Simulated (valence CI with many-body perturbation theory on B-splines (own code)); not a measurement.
Ladder of approximations for Fm68+

Computed by relativistic CI+MBPT: four valence electrons over a frozen Dirac-Fock core [Ar] 3d10, radial functions for each j: 11 s, 11 p, 9 d, 7 f, 5 g, 2 h, 1 i, with the one-electron correlation potential Σ1 (screened to all orders), the two-electron term Σ2, the three-electron term Σ3, Breit, model QED; selected single and double excitations, second order for the rest (own B-spline code, finite nucleus).

No measured spectrum was set against this ion. As an estimate, large intervals hold to a few tenths of a per cent, small ones and those within an open d or f shell to about a per cent.

Each rung adds one term. CI alone is the Dirac-Coulomb CI over the frozen core; QED comes last and gives the full result, which names the levels. Energies are above (4s^2 4p1/2^2) J=0 on the same rung, in eV.

Levels are named by their leading jj configuration (3d3/2^4 stands for four electrons in 3d with j = 3/2), which in mixed levels can hold well under half, so a name can repeat and another be missing.

```csv
Level,CI alone
(4s^2 4p1/2 4p3/2) J=1,492.1
(4s^2 4p1/2 4p3/2) J=2,498.6
(4s 4p1/2^2 4p3/2) J=2,665.3
(4s 4p1/2^2 4p3/2) J=1,687.6
(4s^2 4p1/2 4d3/2) J=2,742.5
(4s^2 4p1/2 4d3/2) J=1,773.7
(4s^2 4p1/2 4d5/2) J=2,856.7
(4s^2 4p1/2 4d5/2) J=3,858.6
(4s 4p1/2^2 4d3/2) J=1,917.3
(4s 4p1/2^2 4d3/2) J=2,923.9
(4s^2 4p3/2^2) J=2,995.7
(4s^2 4p3/2^2) J=0,1009.8
(4s 4p1/2^2 4d5/2) J=3,1027.6
(4s 4p1/2^2 4d5/2) J=2,1040.1
(4s^2 4p1/2 4f5/2) J=3,1122.3
(4s^2 4p1/2 4f5/2) J=2,1132.3
```

**Question.** What do these energies become with core correlation, Breit and QED?

**Answer.** (4s^2 4p1/2 4p3/2) J=1 488.0 (-4.12); (4s^2 4p1/2 4p3/2) J=2 494.3 (-4.35); (4s 4p1/2^2 4p3/2) J=2 660.5 (-4.84); (4s 4p1/2^2 4p3/2) J=1 682.1 (-5.49); (4s^2 4p1/2 4d3/2) J=2 736.0 (-6.51); (4s^2 4p1/2 4d3/2) J=1 766.0 (-7.70); (4s^2 4p1/2 4d5/2) J=2 848.4 (-8.27); (4s^2 4p1/2 4d5/2) J=3 850.2 (-8.35); (4s 4p1/2^2 4d3/2) J=1 910.4 (-6.95); (4s 4p1/2^2 4d3/2) J=2 916.7 (-7.17); (4s^2 4p3/2^2) J=2 987.3 (-8.37); (4s^2 4p3/2^2) J=0 1001.4 (-8.37); (4s 4p1/2^2 4d5/2) J=3 1018.7 (-8.87); (4s 4p1/2^2 4d5/2) J=2 1031.2 (-8.95); (4s^2 4p1/2 4f5/2) J=3 1112.7 (-9.62); (4s^2 4p1/2 4f5/2) J=2 1122.8 (-9.50).

**Question.** How does the ionisation energy move along the ladder, and which term matters most?

**Answer.** CI alone 5428.4, + Σ1 5430.8, + Σ2 5431.6, + Σ3 5431.4, + Breit 5421.0, + QED 5420.3 eV. The largest step is Breit, -10.3 eV. NIST lists 5420 ± 50 eV (theoretical).

The run behind this took 3.5 min on one thread of Arm Neoverse V1. The host was shared with other jobs.
